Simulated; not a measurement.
`CCS[SiH3]`. The species carries charge 0 and has multiplicity 1.

```json
{"atom": "C1", "x (Å)": "1.452", "y (Å)": "-0.975", "z (Å)": "-1.180"}
{"atom": "C2", "x (Å)": "0.589", "y (Å)": "-0.417", "z (Å)": "-0.067"}
{"atom": "S3", "x (Å)": "-0.761", "y (Å)": "0.586", "z (Å)": "-0.781"}
{"atom": "Si4", "x (Å)": "-1.731", "y (Å)": "1.182", "z (Å)": "1.011"}
{"atom": "H5", "x (Å)": "0.868", "y (Å)": "-1.612", "z (Å)": "-1.847"}
{"atom": "H6", "x (Å)": "2.264", "y (Å)": "-1.574", "z (Å)": "-0.761"}
{"atom": "H7", "x (Å)": "1.892", "y (Å)": "-0.173", "z (Å)": "-1.775"}
{"atom": "H8", "x (Å)": "1.180", "y (Å)": "0.216", "z (Å)": "0.600"}
{"atom": "H9", "x (Å)": "0.151", "y (Å)": "-1.223", "z (Å)": "0.525"}
{"atom": "H10", "x (Å)": "-2.879", "y (Å)": "2.030", "z (Å)": "0.607"}
{"atom": "H11", "x (Å)": "-2.214", "y (Å)": "0.004", "z (Å)": "1.780"}
{"atom": "H12", "x (Å)": "-0.810", "y (Å)": "1.955", "z (Å)": "1.889"}
```

(1) List the harmonic frequencies (cm⁻¹, unscaled) at PBE0-D4/def2-TZVP. (Best estimate.)

(2) Is this a minimum?

(3) Give the ideal-gas thermochemistry at 298.15 K and 1 bar (rigid rotor, harmonic oscillator; point group Cs, symmetry number 1).

(4) Rotational constants (cm⁻¹)?

Results:

(1) The program gave: 48, 124, 133, 252, 311, 529, 619, 626, 693, 782, 913, 922, 960, 1003, 1045, 1085, 1272, 1293, 1404, 1479, 1482, 1493, 2210, 2211, 2246, 3053, 3064, 3109, 3128, 3140.

(2) Yes, all 30 modes are real.

(3) Zero-point energy 243.0 kJ/mol; H(298) − E = 263.7 kJ/mol; entropy 344.7 J/(mol·K), of which translation 165.3, rotation 110.0, vibration 69.4; G(298) − E = 160.9 kJ/mol. Modes under 100 cm⁻¹ are hindered rotations or soft bends, so the harmonic entropy is rough.

(4) 0.4173, 0.0697, 0.06241.

Wall-clock times of runs on this molecule (12 atoms): PBE0-D4/def2-TZVP relaxation, 68 s; PBE0-D4/def2-TZVP vibrational analysis, 6.6 min. They ran on 2 threads (processor not recorded). The program was a development build.
